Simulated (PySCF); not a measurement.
Species: C5H8O4.
SMILES: `CCOC(=O)C(=O)OC`

Level of theory: TDDFT PBE0/def2-SVPD, vertical, gas phase, core orbitals frozen in the response in PySCF 2.14.0, density-fitted response routines. One conformer (not necessarily the lowest) at the GFN2-xTB geometry, without solvent, vibrations or thermal averaging. Torsions of this conformer, `[CH3:1][CH2:2][O:3][C:4](=[O:5])[C:6](=[O:7])[O:8][CH3:9]`: C1–C2–O3–C4 83°, C2–O3–C4–O5 1°, O3–C4–C6–O7 -8°, C4–C6–O8–C9 180°.

| state | λ (nm) | E (eV) | f | main configurations (H = HOMO, L = LUMO) |
| --- | --- | --- | --- | --- |
| S1 | 290.1 | 4.27 | 0.0002 | H→L (98%) |
| S2 | 214.2 | 5.79 | 0.0002 | H-3→L (90%) |
| S3 | 191.9 | 6.46 | 0.011 | H-1→L (96%) |
| S4 | 184.8 | 6.71 | 0.129 | H-2→L (96%) |
| S5 | 179.0 | 6.93 | 0.0027 | H-4→L (84%), H-5→L (9%) |
| S6 | 169.1 | 7.33 | 0.0024 | H-5→L (86%) |

Triplets, Tamm–Dancoff:

| state | E (eV) | λ (nm) | main configurations (H = HOMO, L = LUMO) |
| --- | --- | --- | --- |
| T1 | 3.74 | 331.7 | H→L (98%) |
| T2 | 4.96 | 249.9 | H-1→L (90%) |

The lowest singlet comes at 290 nm (412 kJ/mol) in the ultraviolet; it is dark (f under 0.0005); its leading configuration is HOMO→LUMO (98%). The most intense listed level is S4 at 6.71 eV (185 nm, f = 0.129), 2.44 eV above S1. Löwdin shares by element: HOMO oxygen 70% or more, carbon 14% or more (atoms not listed hold the other 16%); LUMO carbon 42% or more, oxygen 37% or more (atoms not listed hold the other 21%). Weighted by f, the mean energy of these states is 6.70 eV. Orbital energies (eV): HOMO-3 -9.62, HOMO-2 -9.33, HOMO-1 -9.07, HOMO -7.97, LUMO -1.71, LUMO+1 0.60, LUMO+2 0.90. Of the 6 states listed, 2 reach f = 0.01 and 2 stay under 0.0005. Singlets were solved by full linear response, triplets in the Tamm–Dancoff approximation.

Rough CPU time on one thread of a shared machine: about 2.1 min.

The TDDFT PBE0/def2-SVPD run behind this (17 atoms in its input) took 2.3 min of wall time on one thread (processor not recorded).
